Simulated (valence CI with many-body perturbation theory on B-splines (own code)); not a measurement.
Results of a calculation; reference values are marked as such.
**Ladder of approximations for Cm⁶²⁺**

Level of theory: relativistic CI+MBPT: six valence electrons over a frozen Dirac-Fock core [Ar] 3d10, a basis of 9 s, 9 p, 8 d, 6 f, 3 g, 1 h functions for each j, with the one-electron correlation potential Σ1, the two-electron term Σ2, the three-electron term Σ3, Breit, model QED; selected CI, second order for the rest, scaled by the run's own slope (own B-spline code, finite nucleus).

The last digits are not significant, and no measured levels were compared; by estimate large intervals hold to a few tenths of a per cent, small ones and those within an open d or f shell to about a per cent. Among the levels kept, up to 680 cm⁻¹ of a level comes from second order outside the variational space, and about a tenth of that is noise between levels of different J, which matters for small intervals.

Each rung adds one term. CI alone is the Dirac-Coulomb CI over the frozen core; QED comes last and gives the full result, which names the levels. Energies are above (4s^2 4p1/2^2 4p3/2^2) J=2 on the same rung, in × 10³ cm⁻¹.

Levels are named by their leading jj configuration (3d3/2^4 stands for four electrons in 3d with j = 3/2), which in mixed levels can hold well under half, so a name can repeat and another be missing.

```csv
Level,CI alone
(4s^2 4p1/2^2 4p3/2^2) J=0,104.78
(4s^2 4p1/2^2 4p3/2 4d3/2) J=2,1910.8
(4s^2 4p1/2^2 4p3/2 4d3/2) J=0,1945.1
(4s^2 4p1/2^2 4p3/2 4d3/2) J=1,1957.2
(4s^2 4p1/2^2 4p3/2 4d3/2) J=3,1961.1
(4s^2 4p1/2^2 4p3/2 4d5/2) J=4,2566.0
(4s^2 4p1/2^2 4p3/2 4d5/2) J=2,2619.9
(4s^2 4p1/2^2 4p3/2 4d5/2) J=3,2742.3
(4s^2 4p1/2^2 4p3/2 4d5/2) J=1,2786.9
(4s^2 4p1/2 4p3/2^3) J=1,3125.4
(4s^2 4p1/2 4p3/2^3) J=2,3176.1
(4s^2 4p1/2^2 4d3/2^2) J=2,3860.0
(4s^2 4p1/2^2 4d3/2^2) J=0,3970.1
(4s 4p1/2^2 4p3/2^3) J=2,4484.5
(4s^2 4p1/2^2 4d3/2 4d5/2) J=3,4551.7
(4s^2 4p1/2^2 4d3/2 4d5/2) J=4,4579.1
```

(1) What do these energies become with core correlation, Breit and QED?

(2) How does the ionisation energy move along the ladder, and which term matters most?

## Answers

(1) (4s^2 4p1/2^2 4p3/2^2) J=0 104.44 (-0.34); (4s^2 4p1/2^2 4p3/2 4d3/2) J=2 1894.9 (-15.86); (4s^2 4p1/2^2 4p3/2 4d3/2) J=0 1930.5 (-14.63); (4s^2 4p1/2^2 4p3/2 4d3/2) J=1 1940.4 (-16.77); (4s^2 4p1/2^2 4p3/2 4d3/2) J=3 1943.7 (-17.40); (4s^2 4p1/2^2 4p3/2 4d5/2) J=4 2541.1 (-24.89); (4s^2 4p1/2^2 4p3/2 4d5/2) J=2 2593.2 (-26.73); (4s^2 4p1/2^2 4p3/2 4d5/2) J=3 2710.0 (-32.29); (4s^2 4p1/2^2 4p3/2 4d5/2) J=1 2757.4 (-29.41); (4s^2 4p1/2 4p3/2^3) J=1 3102.9 (-22.50); (4s^2 4p1/2 4p3/2^3) J=2 3151.8 (-24.24); (4s^2 4p1/2^2 4d3/2^2) J=2 3827.7 (-32.31); (4s^2 4p1/2^2 4d3/2^2) J=0 3937.8 (-32.19); (4s 4p1/2^2 4p3/2^3) J=2 4452.5 (-31.97); (4s^2 4p1/2^2 4d3/2 4d5/2) J=3 4509.1 (-42.54); (4s^2 4p1/2^2 4d3/2 4d5/2) J=4 4537.4 (-41.68).

(2) CI alone 4244.6, + Σ1 4246.3, + Σ2 4247.1, + Σ3 4246.4, + Breit 4242.5, + QED 4241.8 eV. The largest step is Breit, -4.0 eV. NIST lists 4239 ± 15 eV (theoretical).

Run time: the run behind this took 14 min (wall time) on one thread of Intel Xeon at 2.3 GHz. The host was shared with other jobs.
